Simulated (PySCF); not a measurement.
Compound: C6H6FN.
Atom-mapped SMILES: `[F:1][CH2:2][c:3]1[cH:4][cH:5][cH:6][cH:7][n:8]1` (hydrogens: H9, H10 on C2; H11 on C4; H12 on C5; H13 on C6; H14 on C7)

Structure optimised with GFN2-xTB, isolated species.

List the bond lengths, angles and torsions at this level.

```
         bond  length (pm)     order
        F1–C2        137.0    single
        C2–C3        150.3    single
        C3–C4        138.9  aromatic
        C4–C5        138.5  aromatic
        C5–C6        138.5  aromatic
        C6–C7        138.7  aromatic
        C7–N8        132.0  aromatic
        C3–N8        132.7  aromatic
C2–H9, C2–H10        109.5    single
       C4–H11        107.8    single
       C5–H12        108.0    single
       C6–H13        107.9    single
       C7–H14        108.2    single
```

Bonds in one row agree within 1 pm and their mean is given. Orders are formal, as drawn. A selection of angles:
```
   angle  degrees
F1–C2–C3    112.1
C2–C3–C4    122.2
C2–C3–N8    114.9
C4–C3–N8    122.9
C3–C4–C5    118.3
C4–C5–C6    119.0
C5–C6–C7    118.1
C6–C7–N8    123.4
C3–N8–C7    118.4
```

Torsions: F1–C2–C3–C4 1° (synperiplanar).

The 6-membered ring C3–C4–C5–C6–C7–N8 has internal angles of 118.1° to 123.4°; it is planar, 0.00 Å rms from its mean plane, widest ring torsion 0°. Of the pairs four or more bonds apart, F1···H11 is among the closest relative to their van der Waals radii: 2.42 Å, 91 % of the sum of Bondi's values. The C–C distances run from 1.385 Å (C4–C5, aromatic) to 1.503 Å (C2–C3, drawn single), a spread of 0.118 Å. The 8 heavy atoms lie in one plane (0.005 Å rms).

Point group: Cs (every atom within 0.08 Å of its image). Not checked by GFN2-xTB frequencies. The numbers are those of one conformer.

These are computed values.

Run time: the B3LYP/pcJ-1 indirect spin-spin coupling run behind this (14 atoms in its input) took 1.8 min of wall time on one thread (processor not recorded).
